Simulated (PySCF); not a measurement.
Tetramethylarsonium, C4H12As (charge +1).
Geometry (PBE0-D3(BJ)/def2-SVP, Å), atoms numbered from 1 in this order:
```
atom  x, y, z in Å
C1     0.1683   -1.3476   -1.3399
As2    0.0025    0.0025    0.0005
C3    -0.1751    1.7111   -0.8339
C4    -1.5464   -0.3502    1.0608
C5     1.5528   -0.0094    1.1169
H6    -0.7245   -1.3385   -1.9807
H7     0.2645   -2.3306   -0.8579
H8     1.0606   -1.1504   -1.9506
H9    -0.2743    2.4865   -0.0613
H10   -1.0719    1.7126   -1.4694
H11    0.7123    1.9144   -1.4492
H12   -2.4366   -0.3501    0.4163
H13   -1.4416   -1.3335    1.5405
H14   -1.6489    0.4260    1.8317
H15    1.6527   -0.9957    1.5912
H16    2.4438    0.1989    0.5084
H17    1.4477    0.7628    1.8918
```

Method used: TDDFT PBE0/def2-SVPD, vertical, gas phase, core orbitals frozen in the response in PySCF. Relativistic effects, spin–orbit coupling among them, are left out although an element past zinc is present.

Ground-to-excited transition dipoles (e·a0, same axes as the geometry; the sign carries no meaning), for the states with f of 0.002 or more among the lowest 3:

| state | E (eV) | μx | μy | μz |
| --- | --- | --- | --- | --- |
| S1 | 9.769 | -0.466 | -0.072 | 0.251 |
| S2 | 9.773 | 0.263 | 0.008 | 0.478 |
| S3 | 9.775 | 0.069 | -0.538 | -0.024 |

(1) Work out the oscillator strengths.

(2) Label these states by symmetry in Td.

(3) How is the summed strength of these states shared among x, y and z?

(4) What peak molar absorption coefficient would the strongest computed level give as a lone Gaussian band 0.5 eV wide at half height?

Results:

(1) f = (2/3) ΔE |μ|² with ΔE in hartree (27.2114 eV).

```json
{"state": "S1", "|μ|² (au)": "0.285", "|μ| (D)": "1.36", "f": "0.068"}
{"state": "S2", "|μ|² (au)": "0.298", "|μ| (D)": "1.39", "f": "0.071"}
{"state": "S3", "|μ|² (au)": "0.295", "|μ| (D)": "1.38", "f": "0.071"}
```

(2) From a totally symmetric ground state, an allowed state transforms like the component of the dipole operator along its μ. Every allowed level is T2, three states with equal energy: S1/S2/S3.

(3) (2/3) Σ ΔE μα² gives 0.070 for x, 0.071 for y and 0.070 for z, 0.210 in all.

(4) ε(max) = 2.175×10⁸ f / FWHM, with the width in cm⁻¹. S1/S2/S3 (f summed): 2.175×10⁸ × 0.2101 / 4033 ≈ 11000 L mol⁻¹ cm⁻¹.

S1/S2/S3 coincide within about 0.01 eV; within a degenerate level the directions of the single components are arbitrary.

Time and hardware: the TDDFT PBE0/def2-SVPD run behind this (17 atoms in its input) needed 56 s (wall time) on one thread of Intel Xeon Platinum 8488C, with a peak memory of 0.95 GiB. The host was shared, so the time is rough.
